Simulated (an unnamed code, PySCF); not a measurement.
Molecule: Li2Cl2 (charge 0, singlet). 
Geometry from a B3LYP-D3(BJ)/def2-TZVP (unnamed code) optimisation:
```xyz
4

Li     1.2826     0.0224    -0.0051
Cl    -0.0311     1.7799    -0.0067
Li    -1.2826    -0.0224     0.0051
Cl     0.0311    -1.7799     0.0067
```

Total electronic energies in hartree. Cores are frozen in the correlated levels unless marked. No spin-orbit coupling. No relativistic terms. CBS marks a two-point X^-3 extrapolation of the correlation energy; Hartree-Fock from the larger set. [CCSD(T)-MP2]/basis is that difference in the basis named.

```csv
level,program,energy (Eh)
PBE/def2-TZVPD,unnamed code,-935.26927
PBE-D3(BJ)/def2-TZVPD,unnamed code + dftd3,-935.27309
PBE-D4/def2-TZVPD,unnamed code + dftd4,-935.27186
BLYP-D3(BJ)/def2-TZVPD,unnamed code + dftd3,-935.69594
revPBE/def2-TZVPD,unnamed code,___
BP86/def2-TZVPD,PySCF,-935.77103
r2SCAN-D3(BJ)/def2-TZVPD,unnamed code + dftd3,-935.62851
PBE0-D4/def2-TZVPD,unnamed code + dftd4,-935.35707
HSE06-D3(BJ)/def2-TZVPD,unnamed code + dftd3,-935.34070
B2GP-PLYP-D3(BJ)/def2-TZVPD,unnamed code + dftd3,-935.31500
B2PLYP/def2-TZVPD,unnamed code,-935.40991
RPA@PBE/def2-TZVPP,unnamed code,-934.79627
MP2/6-31G,unnamed code,-934.16226
MP2/def2-SVP,unnamed code,-934.11869
MP2/def2-SVPD,unnamed code,-934.17102
"MP2/CBS(def2-TZVPP,def2-QZVPP)",unnamed code,-934.6713
RI-MP2/def2-TZVPP,unnamed code,-934.56530
RI-MP2/def2-QZVPP,unnamed code,-934.63822
SCS-MP2/def2-SVP,unnamed code,-934.10937
SCS-MP2/def2-TZVPP,unnamed code,-934.55756
CCSD(T)/def2-SVP,unnamed code,-934.14698
"RI-MP2/CBS(def2-TZVPP,def2-QZVPP)+[CCSD(T)-MP2]/def2-QZVPP",unnamed code,-934.7231
"CCSD(T)/CBS(def2-TZVPPD,def2-QZVPPD)",unnamed code,-934.7232
```

**Question.** Complete the blanks.

**Answer.** 
- revPBE/def2-TZVPD, energy (Eh): -935.51954
